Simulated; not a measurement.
Neutral titanium, configuration [Ar] 3d2 4s2. All-electron calculation, Dirac Kohn-Sham, PBE, spin-unpolarised, spherical densities, finite nucleus; open shells are shared between the two j in proportion to 2j + 1; Fermi nuclear charge, rms radius 3.5921 fm. Program: a radial shooting solver on a logarithmic mesh with Libxc functionals.

Unscreened Slater integrals over Kohn-Sham orbitals (eV). Large and small components are both included. Empty in this configuration: 4p1/2.

\begin{tabular}{lr}
integral & value \\ \hline
F0(3d5/2,3d5/2) & 15.938 \\
F2(3d5/2,3d5/2) & 7.0543 \\
F4(3d5/2,3d5/2) & 4.3322 \\
F0(3d5/2,3d3/2) & 15.968 \\
F2(3d5/2,3d3/2) & 7.0686 \\
G2(3d5/2,3d3/2) & 7.0659 \\
G4(3d5/2,3d3/2) & 4.3396 \\
F0(3d5/2,4s1/2) & 8.6680 \\
G2(3d5/2,4s1/2) & 1.4995 \\
F0(3d5/2,3p3/2) & 18.652 \\
F2(3d5/2,3p3/2) & 8.4724 \\
G1(3d5/2,3p3/2) & 10.517 \\
G3(3d5/2,3p3/2) & 6.2727 \\
F0(3d5/2,4p1/2) & 6.6193 \\
G3(3d5/2,4p1/2) & 0.63325 \\
F0(3d3/2,3d3/2) & 15.998 \\
F2(3d3/2,3d3/2) & 7.0831 \\
F0(3d3/2,4s1/2) & 8.6732 \\
G2(3d3/2,4s1/2) & 1.4901 \\
F0(3d3/2,3p3/2) & 18.694 \\
F2(3d3/2,3p3/2) & 8.4973 \\
G1(3d3/2,3p3/2) & 10.548 \\
G3(3d3/2,3p3/2) & 6.2919 \\
F0(3d3/2,4p1/2) & 6.6218 \\
G1(3d3/2,4p1/2) & 0.86956 \\
F0(4s1/2,4s1/2) & 6.9996 \\
F0(4s1/2,3p3/2) & 9.0688 \\
G1(4s1/2,3p3/2) & 0.51466 \\
F0(4s1/2,4p1/2) & 5.8231 \\
G1(4s1/2,4p1/2) & 3.5538 \\
F0(3p3/2,3p3/2) & 22.609 \\
F2(3p3/2,3p3/2) & 11.326 \\
F0(3p3/2,4p1/2) & 6.8051 \\
G2(3p3/2,4p1/2) & 0.24553 \\
F0(4p1/2,4p1/2) & 5.1035 \\
\end{tabular}

Timing: the run behind this took 0.08 s on one thread (processor not recorded).
